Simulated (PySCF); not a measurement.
Isomers of C5H6FNSi. Computed, not measured: TDDFT B3LYP/def2-SVPD, vertical, gas phase, core orbitals frozen in the response in PySCF. Geometries: GFN2-xTB; one conformer of each isolated species. Triplets are in the Tamm–Dancoff approximation. 'Strongest' means the level of largest summed f among the lowest 8 singlets; it needn't be the same kind of state in each.

Question: Rank by computed energy of the strongest computed level, highest first.
A. `C=C/C(=C\C#N)[SiH2]F`
B. `N#C[C@H]1C/C(=C/F)[SiH2]1`
C. `N#CC1=CC[Si@H](F)C1`
D. `C(/C(=C)[SiH2]F)=C\C#N`
E. `CC#C[Si@@H](C#N)CF`
F. `C#C[SiH2][C@](C)(F)C#N`

Answer: F (6.96 eV), E (6.66 eV), B (6.25 eV), C (6.00 eV), D (5.06 eV), A (4.91 eV).

```json
{"SMILES": "C#C[SiH2][C@](C)(F)C#N", "strongest (eV)": "6.96", "T1 (eV)": "5.01", "first f ≥ 0.01 (nm)": "200", "LUMO (eV)": "-1.02", "f (S1)": "0.000", "S1 mainly": "H-1→L (74%)"}
{"SMILES": "CC#C[Si@@H](C#N)CF", "strongest (eV)": "6.66", "T1 (eV)": "4.91", "first f ≥ 0.01 (nm)": "188", "LUMO (eV)": "-1.05", "f (S1)": "0.003", "S1 mainly": "H-1→L (38%)"}
{"SMILES": "N#C[C@H]1C/C(=C/F)[SiH2]1", "strongest (eV)": "6.25", "T1 (eV)": "3.96", "first f ≥ 0.01 (nm)": "204", "LUMO (eV)": "-1.23", "f (S1)": "0.001", "S1 mainly": "H→L+1 (94%)"}
{"SMILES": "N#CC1=CC[Si@H](F)C1", "strongest (eV)": "6.00", "T1 (eV)": "3.72", "first f ≥ 0.01 (nm)": "207", "LUMO (eV)": "-1.57", "f (S1)": "0.290", "S1 mainly": "H→L (88%)"}
{"SMILES": "C=C(/C=C/C#N)[SiH2]F", "strongest (eV)": "5.06", "T1 (eV)": "2.84", "first f ≥ 0.01 (nm)": "245", "LUMO (eV)": "-2.60", "f (S1)": "0.658", "S1 mainly": "H→L (96%)"}
{"SMILES": "C=C/C(=C\\C#N)[SiH2]F", "strongest (eV)": "4.91", "T1 (eV)": "2.78", "first f ≥ 0.01 (nm)": "253", "LUMO (eV)": "-2.69", "f (S1)": "0.499", "S1 mainly": "H→L (96%)"}
```

H and L stand for HOMO and LUMO.

Time and hardware: 6 timed runs behind this (TDDFT B3LYP/def2-SVPD; inputs of 14 atoms) needed 60 to 77 s of wall time each (median 69 s), on one thread of Arm Neoverse N1. The hosts were shared, so the times are rough.
